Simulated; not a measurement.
The same group exchange along the group B, Al, Ga.

Computed with an electronic-structure code on PBE0-D4/def2-TZVP structures; ΔE is electronic, products minus reactants. CCSD(T)/CBS adds triple-zeta CCSD(T) − MP2 to the extrapolated MP2 energy (def2 sets, frozen cores). This one scheme is used for every species. DFT in def2-TZVPP. For Ga outer-core shells are correlated without core-valence functions, which leaves a few kJ/mol of doubt a bond. Scalar relativity is left out up to krypton. Each species was taken in one conformer, which may not be the lowest.

```
                                              reaction  ωB97X-V (kJ/mol)  B97M-V (kJ/mol)  CCSD(T)/CBS(def2) (kJ/mol)
               `N#CBCl` + `CCCC` → `CCC(C)C#N` + `BCl`                37               50                          40
`N#[C][AlH][Cl]` + `CCCC` → `CCC(C)C#N` + `[AlH2][Cl]`                61               59                          67
`N#[C][GaH][Cl]` + `CCCC` → `CCC(C)C#N` + `[Cl][GaH2]`                35               30                          41
```

Largest T1 diagnostic: 0.014, for `N#CBCl`.

Wall-clock times of runs on species here: PBE0-D4/def2-TZVP vibrational analysis (8 runs), 2.9 s to 4.7 min each. They ran on 2 to 4 threads of various AMD EPYC and Arm Neoverse processors (where recorded), plus one NVIDIA H100 GPU for one of the runs. Some shared hosts and GPUs; development build.
